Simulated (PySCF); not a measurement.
# Ra⁷⁸⁺ (radium, charge +78): Hartree-Fock from Schrödinger to Dirac-Coulomb

Occupied: 1s1/2, 2s1/2, 2p1/2, 2p3/2. Hartree-Fock calculated with PySCF 2.14 in an uncontracted even-tempered set (18 s from 23 bohr⁻², ratio 2.3; 16 p from 28 bohr⁻², ratio 2.3), Gaussian nucleus throughout. NR is non-relativistic, sf-X2C the spin-free one-electron X2C Hamiltonian, X2C adds the bare one-electron spin-orbit term, X2C-SNSO screens it by Boettger's factors, DC is four-component Dirac-Coulomb, and the Gaunt term is added at first order (total energies over the DC spinors, levels after relaxing the spinors in that mean field). QED terms are absent. Levels marked empty are virtual spinors of this ion.

```tsv
Hamiltonian	E (hartree)	E − E(DC) (hartree)	CPU seconds
NR	-14730.6860	1652.0041	0.53
sf-X2C	-16323.8395	58.8506	0.46
X2C	-16374.6063	8.0838	0.45
X2C-SNSO	-16372.0441	10.6460	0.45
DC	-16382.6901	0.0000	19
DC+Gaunt	-16357.2588	25.4313	47
```

| level (eV) | NR | sf-X2C | X2C | X2C-SNSO | DC | DC+Gaunt |
| --- | --- | --- | --- | --- | --- | --- |
| 1s1/2 | -99711.6 | -112425.9 | -112379.4 | -112381.8 | -112543.1 | -112121.2 |
| 2s1/2 | -23003.1 | -26754.6 | -26742.9 | -26743.5 | -26769.5 | -26720.5 |
| 2p1/2 | -22543.2 | -23782.0 | -26180.9 | -26110.8 | -26134.7 | -26049.1 |
| 2p3/2 | -22543.2 | -23782.0 | -22915.7 | -22933.9 | -22950.1 | -22897.4 |
| 3s1/2 (empty) | -9706.8 | -10905.2 | -10903.1 | -10903.2 | -10909.5 | -10896.2 |
| 3p1/2 (empty) | -9548.2 | -10056.9 | -10708.5 | -10689.8 | -10696.2 | -10673.9 |
| 3p3/2 (empty) | -9548.2 | -10056.9 | -9815.7 | -9820.8 | -9824.3 | -9810.4 |

| interval (eV) | sf-X2C | X2C | X2C-SNSO | DC | DC+Gaunt |
| --- | --- | --- | --- | --- | --- |
| 2p3/2 − 2p1/2 | -1.012e-09 | 3265 | 3177 | 3185 | 3152 |
| 3p3/2 − 3p1/2 | -6.125e-10 | 892.8 | 869.0 | 871.9 | 863.4 |

Weight of the small component: 1s1/2 0.115, 2s1/2 0.0276, 2p1/2 0.0275, 2p3/2 0.0239, 3s1/2 0.0110, 3p1/2 0.0109, 3p3/2 0.00992.

Koopmans' value for the highest occupied level at DC+Gaunt: 22897.4 eV, against an ionisation energy of 22900 ± 120 eV (theoretical estimate listed by NIST; NIST Atomic Spectra Database, ionization energies); the former lacks relaxation, correlation, QED and recoil.

The whole ladder took 72 s of wall time on 1 thread of Intel(R) Xeon(R) Platinum 8488C (shared host), launched as `OMP_NUM_THREADS=1 python relrun2.py TASK.json OUT` (a driver that calls PySCF for each Hamiltonian).
